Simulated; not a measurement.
Reading a saddle point

A first-order saddle point of C3H9Al, closed shell, PBE0-D4/def2-TZVP, with one imaginary mode of 682i cm⁻¹:

```
13
angstrom
Al 0.3144 -0.7086 1.5487
H -1.1354 -0.7152 0.7391
H 1.1363 -1.9901 1.1035
H 0.1051 -0.1136 3.0028
C 0.8744 0.8749 0.2493
C -0.3973 0.5445 -0.2303
C -0.5761 -0.2040 -1.5128
H 1.7431 0.5308 -0.3014
H 0.9971 1.7528 0.8720
H -1.2320 1.1653 0.0805
H 0.1788 -0.9849 -1.6200
H -1.5645 -0.6551 -1.5928
H -0.4439 0.5031 -2.3386
```

Program: an electronic-structure code. Basis: def2-TZVPP and def2-QZVPP. Cores are frozen in the correlated methods. Extrapolation: Hartree–Fock as exp(−7.88 √X), correlation as X^−2.97.

**Question.** Which contacts change along the imaginary mode, and what lies on either side? (Judge from chemistry; the calculation decides.)

**Answer.** The calculation gives: The step is C₃H₆ (C=CC) + AlH₃ → C₃H₉Al ([CH3][CH2][CH2][AlH2]), with the molecules in contact on both sides. Shortening one way: Al1–C5, H2–C6; lengthening the same way: Al1–H2.
| pair | one side (Å) | saddle (Å) | other side (Å) |
| --- | --- | --- | --- |
| Al1–C5 | 2.45 | 2.12 | 1.96 |
| H2–C6 | 2.77 | 1.75 | 1.10 |
| Al1–H2 | 1.60 | 1.66 | 3.13 |

**Question.** Which side is lower, and how far does the saddle lie above each? (To be estimated.)

**Answer.** The calculation gives: The side with Al1–C5, H2–C6 short is lower by 0.717 eV; the saddle lies 1.261 eV above it and 0.545 eV above the other (CCSD(T) at an estimated basis limit (MP2 extrapolated from triple and quadruple zeta, plus CCSD(T) − MP2 in triple zeta); electronic energies).

T1 diagnostic: at most 0.015.

Labels in which every atom is bracketed show which atoms are joined, not bond orders.

For scale, one of the runs: CCSD(T)/def2-TZVPP, 261 basis functions, launched by `dft run in.yaml --threads 4 --pin off --events-out ev --progress --plain --max-ram 9574MiB`. Time: 2.1 min of wall clock on 4 CPU threads of an Arm Neoverse V1; the host was shared. Peak host memory: 6.1 GiB.
